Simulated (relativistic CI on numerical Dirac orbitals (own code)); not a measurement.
## Energy levels of Hs49+

Calculated at this level of theory: Dirac-Coulomb-Breit CI, KLI orbitals optimised for each configuration, QED by a radiative potential, unscaled Slater integrals (own radial code, finite nucleus).

Configurations in the expansion (outside the closed core [Ar] 3d10): 4s²4p⁶4d¹⁰4f¹³, 4s²4p⁶4d⁹4f¹⁴, 4s²4p⁶4d¹⁰4f¹²5s, 4s²4p⁶4d¹⁰4f¹¹5s², 4s²4p⁶4d¹⁰4f¹²5p, 4s²4p⁵4d¹⁰4f¹⁴, 4s²4p⁶4d¹⁰4f¹¹5s5p, 4s²4p⁶4d⁹4f¹³5s, 4s²4p⁶4d¹⁰4f¹²5d, 4s²4p⁶4d⁹4f¹²5s², 4s²4p⁶4d¹⁰4f¹¹5p², 4s²4p⁶4d⁸4f¹⁴5s, 4s4p⁶4d¹⁰4f¹⁴, 4s²4p⁶4d¹⁰4f¹²5f, 4s²4p⁶4d⁹4f¹³5p, 4s²4p⁶4d⁸4f¹⁴5p. Levels of other configurations are missing.

```
No.     Configuration  Term     J   E (eV)    %  Landé g  Lifetime (s)         jj configuration (%)
 41  4s²4p⁶4d¹⁰4f¹²5p   ⁴P°   3/2  525.767   26    1.206      1.31e-11   4f5/2^5 4f7/2^7 5p1/2 (97)
 42  4s²4p⁶4d¹⁰4f¹²5p   ²D°   5/2  526.893   28    1.066      1.27e-11   4f5/2^5 4f7/2^7 5p1/2 (97)
 43  4s²4p⁶4d¹⁰4f¹²5p   ²K°  13/2  527.665   68    0.975      1.29e-11   4f5/2^5 4f7/2^7 5p1/2 (99)
 44  4s²4p⁶4d¹⁰4f¹²5p   ²H°  11/2  528.377   60    1.034      1.28e-11   4f5/2^5 4f7/2^7 5p1/2 (99)
 45  4s²4p⁶4d¹⁰4f¹²5p   ⁴P°   1/2  529.799   52    1.783      1.32e-11  4f5/2^5 4f7/2^7 5p1/2 (100)
 46  4s²4p⁶4d¹⁰4f¹²5p   ⁴D°   3/2  531.911   47    1.254      1.26e-11  4f5/2^5 4f7/2^7 5p1/2 (100)
 47  4s²4p⁶4d¹⁰4f¹²5p   ⁴I°   9/2  547.790   51    0.834      1.30e-11  4f5/2^4 4f7/2^8 5p1/2 (100)
 48  4s²4p⁶4d¹⁰4f¹²5p   ²G°   7/2  550.369   42    0.881      1.23e-11  4f5/2^4 4f7/2^8 5p1/2 (100)
 49  4s²4p⁶4d¹⁰4f¹²5p   ²F°   5/2  555.009   44    0.867      1.28e-11   4f5/2^4 4f7/2^8 5p1/2 (98)
 50  4s²4p⁶4d¹⁰4f¹²5p   ²D°   3/2  556.436   41    0.962      1.24e-11   4f5/2^4 4f7/2^8 5p1/2 (98)
 51  4s²4p⁶4d¹⁰4f¹²5p   ²P°   1/2  571.677   66    0.657      1.27e-11   4f5/2^4 4f7/2^8 5p1/2 (98)
 52     4s²4p⁶4d⁹4f¹⁴    ²D   3/2  598.253  100    0.789      1.45e-13        4d3/2^3 4d5/2^6 (100)
 53  4s²4p⁶4d¹⁰4f¹²5p   ⁴I°  15/2  711.808   92    1.182      4.03e-13           4f7/2^6 5p3/2 (99)
 54  4s²4p⁶4d¹⁰4f¹²5p   ²G°   9/2  712.694   62    1.103      4.56e-13           4f7/2^6 5p3/2 (98)
 55  4s²4p⁶4d¹⁰4f¹²5p   ⁴G°  11/2  713.121   46    1.163      4.24e-13           4f7/2^6 5p3/2 (99)
 56  4s²4p⁶4d¹⁰4f¹²5p   ²G°   9/2  715.238   45    1.168      4.20e-13          4f7/2^6 5p3/2 (100)
 57  4s²4p⁶4d¹⁰4f¹²5p   ²F°   7/2  715.554   48    1.145      4.35e-13           4f7/2^6 5p3/2 (99)
 58  4s²4p⁶4d¹⁰4f¹²5p   ⁴H°  13/2  715.713   65    1.167      4.01e-13           4f7/2^6 5p3/2 (98)
 59  4s²4p⁶4d¹⁰4f¹²5p   ²D°   5/2  716.069   41    1.037      4.38e-13           4f7/2^6 5p3/2 (99)
 60  4s²4p⁶4d¹⁰4f¹²5p   ⁴G°  11/2  717.597   48    1.164      3.97e-13           4f7/2^6 5p3/2 (99)
 61  4s²4p⁶4d¹⁰4f¹²5p   ²D°   5/2  721.748   50    1.173      4.29e-13           4f7/2^6 5p3/2 (98)
 62  4s²4p⁶4d¹⁰4f¹²5p   ²P°   3/2  723.279   46    1.140      4.34e-13           4f7/2^6 5p3/2 (97)
 63  4s²4p⁶4d¹⁰4f¹²5p   ²F°   7/2  725.380   51    1.178      3.93e-13           4f7/2^6 5p3/2 (99)
 64  4s²4p⁶4d¹⁰4f¹²5p   ²P°   1/2  726.027   60    0.787      4.10e-13           4f7/2^6 5p3/2 (98)
 65  4s²4p⁶4d¹⁰4f¹²5p   ²P°   3/2  737.241   42    1.331      4.03e-13           4f7/2^6 5p3/2 (98)
 66  4s²4p⁶4d¹⁰4f¹²5p   ⁴G°   7/2  741.287   58    0.986      4.47e-13   4f5/2^5 4f7/2^7 5p3/2 (99)
 67  4s²4p⁶4d¹⁰4f¹²5p   ⁴I°  13/2  742.556   69    1.095      4.03e-13  4f5/2^5 4f7/2^7 5p3/2 (100)
 68  4s²4p⁶4d¹⁰4f¹²5p   ⁴G°   9/2  743.137   43    1.057      4.24e-13   4f5/2^5 4f7/2^7 5p3/2 (99)
 69  4s²4p⁶4d¹⁰4f¹²5p   ⁴H°  11/2  745.359   42    1.097      4.00e-13  4f5/2^5 4f7/2^7 5p3/2 (100)
 70  4s²4p⁶4d¹⁰4f¹²5p   ²F°   5/2  745.567   26    1.007      4.35e-13   4f5/2^5 4f7/2^7 5p3/2 (98)
```

Energies count from the lowest computed level; ° marks odd parity; lifetimes are radiative, by E1, M1, E2, M2 decay to levels of this space only. Filled j subshells are mostly left out of the jj labels.

The mean weight of the leading LS term, summed over parents, in these 30 levels is 52 %, and that of the leading jj configuration (from the same eigenvectors) 99 %, so jj coupling describes them better and the LS labels are nominal.

At this charge energies of transitions that change n are usually good to better than 1 %, and those within a shell (Δn = 0) to a few per cent.

LS names give the leading component of a level, which can be under half, so a name can repeat, a term be missing and a line seem to break the LS rules.

The run behind this took 2.5 s on one thread (processor not recorded).
